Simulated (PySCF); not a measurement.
What settings do to a single point of Ce(HCOO)3

The sound run of Ce(HCOO)3 (singlet in the valence; each metal's 4f electrons, 1 of them, lie in its core potential, out of spins and levels) uses PySCF 2.14.0, RKS PBE0, Ce lcecp-1-SVP with ECP47, O def2-SVP, C def2-SVP, H def2-SVP; non-relativistic Hamiltonian with scalar-relativistic core potentials where named; density fitting; no spin-orbit coupling, grid (50, 194), threshold 1e-8 Eh and 55 cycles, at the relaxed geometry:

```xyz
13

Ce    0.0000    0.0000    0.0000
O     2.1881    0.1274    1.0932
O     2.1881   -0.1275   -1.0932
C     2.8011    0.0000    0.0000
H     3.9121    0.0000    0.0000
O    -1.2045    1.8313    1.0932
O    -0.9837    1.9587   -1.0932
C    -1.4006    2.4259    0.0000
H    -1.9561    3.3880    0.0000
O    -0.9837   -1.9587    1.0932
O    -1.2045   -1.8313   -1.0932
C    -1.4006   -2.4259    0.0000
H    -1.9561   -3.3880    0.0000
```

There Ce1 has a Mulliken charge of 1.31 e and the dipole about the centre of mass is 0.00 D. Each run below changes one thing and starts from free metal ions and neutral atoms unless it says otherwise; with 55 cycles, smearing, a level shift and second-order steps follow where DIIS fails, and their cycles count. Energy shifts count from the sound run. On f atoms grids over 110 angular points are at least (60, 302).

| change | outcome | cycles | energy shift (eV) | largest force component (eV/Å) | charge on Ce1 (e) | dipole about the centre of mass (D) |
| --- | --- | --- | --- | --- | --- | --- |
| start from the bare core Hamiltonian, limit 57 cycles | converged | 12 | 0.0000 | 0.01 | 1.31 | 0.00 |

Question: One further run converged with energy shift (eV) 0.0441, largest force component (eV/Å) 0.09, charge on Ce1 (e) 1.31, dipole about the centre of mass (D) 0.00. Which change was it?
A. cycle limit 8
B. grid (30, 86)
C. all coordinates × 1.12

Answer: B.

Question: And the other changes listed?

Answer: 
| change | outcome | cycles | energy shift (eV) | largest force component (eV/Å) | charge on Ce1 (e) | dipole about the centre of mass (D) |
| --- | --- | --- | --- | --- | --- | --- |
| all coordinates × 1.12 | converged | 10 | 6.08 | 6.73 | 1.49 | 0.00 |
| cycle limit 8 | not converged | 8 | – | – | – | – |

Forces carry noise of the integration grid, about 0.01 to 0.03 eV/Å.

An lcecp potential fixes the number of 4f electrons, so in runs with it no electron can move into or out of that shell.

Timing: 6 timed runs behind this (inputs of 13 atoms; 1 unconverged or failed) lasted 4.3 to 91 s of wall time each (median 10 s), on 4 threads of Arm Neoverse V1. The hosts were shared with other jobs, which can slow a run.
